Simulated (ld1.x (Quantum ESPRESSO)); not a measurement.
# ytterbium: RRKJ pseudisation with PBEsol, scalar-relativistic reference atom.

```json
{
  "Element": "ytterbium (Yb)",
  "Generator": "ld1.x (Quantum ESPRESSO) 7.5",
  "Type": "norm-conserving RRKJ (Kleinman–Bylander form)",
  "Functional": "PBEsol",
  "Relativity": "scalar-relativistic",
  "Frozen core": "[Xe]",
  "Valence charge": "16",
  "Reference configuration": "4f14 5d0 6s2 6p0",
  "Partial waves": "6s (bound): rc 2.30 bohr; 6p (bound, empty): rc 4.15 bohr; 5d (bound, empty): rc 3.15 bohr; 4f (bound): rc 0.80 bohr",
  "Local potential": "all-electron potential smoothed inside 0.95 bohr (lloc = -1)",
  "Core correction": "a·sin(br)/r model core, default radius (core density twice the valence density)",
  "rho0": "0.005"
}
```

**Question.** Does the generator finish with these settings?

**Answer.** No. ld1.x (Quantum ESPRESSO) 7.5 stopped with "compute_chi: n is too large": the Bessel-function wave could not be built (negative determinant in compute_phi), and the routine for χ then failed on it.

Run time: the run behind this lasted 0.66 s of wall time on one thread (processor not recorded).
